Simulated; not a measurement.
```yaml
crystal:
  periodic: [false, false, false]
  atoms:
    - {symbol: C, position_ang: [1.918655, -0.206926, -0.135720]}
    - {symbol: C, position_ang: [-1.112995, 1.566298, -0.101079]}
    - {symbol: Ga, position_ang: [0.006507, -0.146485, 0.015203]}
    - {symbol: N, position_ang: [-0.936468, -1.860883, 0.016274]}
    - {symbol: H, position_ang: [2.251354, -1.234655, 0.003906]}
    - {symbol: H, position_ang: [2.397029, 0.157414, 0.910944]}
    - {symbol: H, position_ang: [2.220943, 0.295110, -0.820851]}
    - {symbol: H, position_ang: [-2.115310, 1.249034, 0.008152]}
    - {symbol: H, position_ang: [-0.858859, 2.038969, -0.961165]}
    - {symbol: H, position_ang: [-0.641034, 2.275450, 0.838168]}
    - {symbol: H, position_ang: [-0.514405, -2.554367, -0.012577]}
    - {symbol: H, position_ang: [-1.962555, -1.800178, 0.078243]}
basis:
  gaussian: {orbitals: def2-SVPD, point_charges: [{charge: 2.00, position_ang: [6.935, -0.046, 0.330]}]}
total_charge: -1
magnetization: {spin_polarized: true, initial_magnetization: 1}
hamiltonian: {xc: {name: r2SCANh}}
scf: {omitted_lower_state_checks: [starts]}
```

```sh
$ dft run in.yaml --threads 2 --pin off --events-out ev --progress --plain --max-ram 4352MiB
```

Shortened log:

```
Functional definition: r2SCANh
1443 factors; their error is unknown
mean field evaluation 1: about -56050.9689 eV, gradient 5.1e1 eV
mean field evaluation 2: about -56033.6628 eV, gradient 7.8e1 eV
mean field evaluation 4: about -56062.4973 eV, gradient 4.8e0 eV
mean field evaluation 8: about -56062.6110 eV, gradient 1.2e-1 eV
mean field evaluation 16: about -56062.6398 eV, gradient 1.1e-3 eV
a density is far from that of the atoms, so the factors are made again for it
1626 factors; integrals over basis functions are off by at most 1.1e-3 eV
mean field -56062.64041417 eV, -2060.2640345983 hartree, gradient 1.4e-5 eV, S^2 0.750944; 0 other end points of the search recorded, 0 dependent functions left out
reference -56062.64043601 eV, -2060.2640354009 hartree; 30, 29 occupied and 132, 133 virtual orbitals, 1626 factors
Total energy: -56062.64043601 eV, -2060.2640354009 hartree
Checks for a lower state left out: starts
```

Run time 30 s (2 threads of Arm Neoverse V1 on a shared host), peak host memory 0.63 GiB.
